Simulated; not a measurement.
Reactions of CH6BFGe (`C[BH][GeH2][F]`).

Isolated molecules relaxed with PBE0-D4/def2-TZVP; ΔE leaves out vibrations. CCSD(T)/CBS adds triple-zeta CCSD(T) − MP2 to the extrapolated MP2 energy (def2 sets, frozen cores). This one scheme is used for every species. DFT in def2-TZVPP. def2 core potentials past Kr. For Ge, In, Se, Sn outer-core shells are correlated without core-valence functions, which leaves a few kJ/mol of doubt a bond. Scalar relativity is left out up to krypton. Each species was taken in one conformer, which may not be the lowest.

| reaction | ωB97X-V (kcal/mol) | CCSD/CBS(def2) (kcal/mol) |
| --- | --- | --- |
| `C[BH][GeH2][F]` + `C[Se][InH2]` → `C[Se][GeH2][F]` + `C[BH][InH2]` | 13.6 | 14.7 |
| `C[BH][GeH2][F]` + `C[S][SnH3]` → `C[BH][GeH3]` + `FC[S][SnH3]` | 31.4 | 32.7 |
| `C[BH][GeH2][F]` + `BNC` → `BN(C)BC` + `[F][GeH3]` | -24.2 | -24.1 |
| `C[BH][GeH2][F]` + `O[SiH2]F` → `CBO[SiH2]F` + `[F][GeH3]` | -35.0 | -34.4 |
| `C[BH][GeH2][F]` + CH₃NH₂ → `C[NH][GeH2][F]` + `BC` | -7.4 | -7.2 |
| `C[BH][GeH2][F]` + `[SiH3][SiH2]O[SiH2]S` → `CBO[SiH2][SiH3]` + `[F][GeH2][SiH2]S` | -9.3 | -8.1 |
| `C[BH][GeH2][F]` + H–F → `F[BH][GeH2][F]` + CH₄ | -32.3 | -30.2 |
| `C[BH][GeH2][F]` + `OC(F)(F)F` → `[F][GeH2][O]C(F)(F)F` + `BC` | -12.0 | -10.9 |
| `C[BH][GeH2][F]` → `CBF` + `[GeH2]` | 17.1 | 14.3 |
| `C[BH][GeH2][F]` + HCl → `C[BH][GeH2][Cl]` + H–F | -4.7 | -6.4 |

Question: Give the CCSD(T)/CBS values in the same order. (Estimate.)

Answer: Computed: 14.6, 32.3, -24.4, -34.3, -7.3, -8.6, -30.1, -10.7, 15.4, -6.8 kcal/mol.

Largest T1 diagnostic: 0.014, for `C[BH][InH2]`.

Wall times of runs on species here (2 to 14 atoms): PBE0-D4/def2-TZVPP single point (27 runs), 0.15 to 14 s each on 2 to 4 threads; CCSD(T)/def2-TZVPP single point (27 runs), 0.25 s to 18 min each on 2 to 4 threads, plus one NVIDIA H100 GPU for 2 of the runs. They ran on various AMD EPYC, Arm Neoverse and Intel Xeon processors (where recorded). Some hosts and some GPUs were shared, and the program was a development build.
